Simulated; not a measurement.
Calculated with an electronic-structure code (gas phase, PBE0-D4/def2-TZVP geometries, no zero-point term in ΔE). CCSD(T)/CBS adds triple-zeta CCSD(T) − MP2 to the extrapolated MP2 energy (def2 sets, frozen cores). Elements past krypton have def2 core potentials. For In, Sn outer-core shells are correlated without core-valence functions, which leaves a few kJ/mol of doubt a bond. One conformer a species, not always the lowest.

Reaction (formal exchange of groups at a C–Sn bond): `C[CH](C)[SnH]([CH](C)C)[CH](C)C` + `C[O][InH][CH3]` → `C[O][In]([CH3])[CH](C)C` + `C[CH](C)[SnH2][CH](C)C`

```
                          species  MP2/CBS(def2) energy (Eh)
`C[CH](C)[SnH]([CH](C)C)[CH](C)C`                 -569.58487
                 `C[O][InH][CH3]`                 -345.23274
        `C[O][In]([CH3])[CH](C)C`                 -462.97096
         `C[CH](C)[SnH2][CH](C)C`                 -451.84413
```

Problem. Work out ΔE.

Solution. ΔE = (-462.97096) + (-451.84413) − (-569.58487) − (-345.23274) = 0.00252 Eh = +6.6 kJ/mol. CCSD(T)/CBS gives +7.0 kJ/mol.

Largest T1 diagnostic among the species: 0.015.

In def2-TZVPP, CCSD(T) changes the Hartree–Fock value by +5.0 kJ/mol (the triples alone add +0.9 kJ/mol) and MP2 changes it by +4.6 kJ/mol. The D4 term adds +9.8 kJ/mol with B3LYP and +6.5 kJ/mol with PBE0; it sums over pairs of atoms, weighted by their polarisabilities, and B3LYP, whose exchange is more repulsive, gets the larger term.

B3LYP here is the variant with VWN-RPA as its local correlation; programs differ in this.

Wall times of runs on species here (11 to 32 atoms): PBE0-D4/def2-TZVPP single point (4 runs), 2.7 to 5.5 s each on 2 to 11 threads, plus one NVIDIA H100 GPU for 3 of the runs; PBE0-D4/def2-TZVP vibrational analysis, 2.1 min on 4 threads. They ran on AMD EPYC 7R13 or Arm Neoverse V2 (where recorded). Some hosts and some GPUs were shared, so the times are rough. The program was a development build.
